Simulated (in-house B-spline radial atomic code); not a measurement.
# Lr52+: [He] 2s2 (2p1/2)1 (2p3/2)4 3s2 3p6 3d10 4s2 4p6 4d10 4f6 (with a hole in an inner shell)

Computed with a radial B-spline atomic code at the basis-set limit: Dirac-Hartree-Fock, average of the jj configuration, Fermi nucleus of rms radius 5.94651 fm.

Z_r = [3n² - l(l+1)]/(2<r>); Z_e = n√(-2ε); the last column is Slater's effective charge. Values are occupation-weighted means over j. An effective charge above Z reflects the relativistic contraction of the inner shells.

```json
{"shell": "1s", "electrons": "2", "ε (eV)": "-157410", "<r> (bohr)": "0.01142", "Z_r": "131.34", "Z_e": "107.56", "Slater": "102.70"}
{"shell": "2s", "electrons": "2", "ε (eV)": "-33172", "<r> (bohr)": "0.04683", "Z_r": "128.12", "Z_e": "98.75", "Slater": "99.20"}
{"shell": "2p", "electrons": "5", "ε (eV)": "-26760", "<r> (bohr)": "0.04658", "Z_r": "107.35", "Z_e": "88.70", "Slater": "99.20"}
{"shell": "3s", "electrons": "2", "ε (eV)": "-10581", "<r> (bohr)": "0.1218", "Z_r": "110.81", "Z_e": "83.66", "Slater": "92.60"}
{"shell": "3p", "electrons": "6", "ε (eV)": "-9026.2", "<r> (bohr)": "0.1269", "Z_r": "98.50", "Z_e": "77.27", "Slater": "92.60"}
{"shell": "3d", "electrons": "10", "ε (eV)": "-7613.6", "<r> (bohr)": "0.1177", "Z_r": "89.18", "Z_e": "70.97", "Slater": "82.85"}
{"shell": "4s", "electrons": "2", "ε (eV)": "-4495", "<r> (bohr)": "0.254", "Z_r": "94.49", "Z_e": "72.70", "Slater": "76.25"}
{"shell": "4p", "electrons": "6", "ε (eV)": "-3943.7", "<r> (bohr)": "0.2707", "Z_r": "84.97", "Z_e": "68.10", "Slater": "76.25"}
{"shell": "4d", "electrons": "10", "ε (eV)": "-3392", "<r> (bohr)": "0.2756", "Z_r": "76.19", "Z_e": "63.16", "Slater": "64.85"}
{"shell": "4f", "electrons": "6", "ε (eV)": "-2950.5", "<r> (bohr)": "0.2553", "Z_r": "70.51", "Z_e": "58.90", "Slater": "56.25"}
```

The least bound orbital is 4f7/2 at -2938 eV, while the most diffuse is 4p3/2 (<r> = 0.2814 bohr against 0.257 bohr): energy order and size order differ. The part-filled 2p shell lies below the filled 4d shell in orbital energy.

For the 1s electron the small component carries 16.7 % of the norm, the zero-frequency Breit interaction raises the level by 716.4 eV, self-energy by 565.8 eV, and vacuum polarisation lowers it by 169.3 eV.

The calculation behind this took 0.74 s on one thread (processor not recorded).
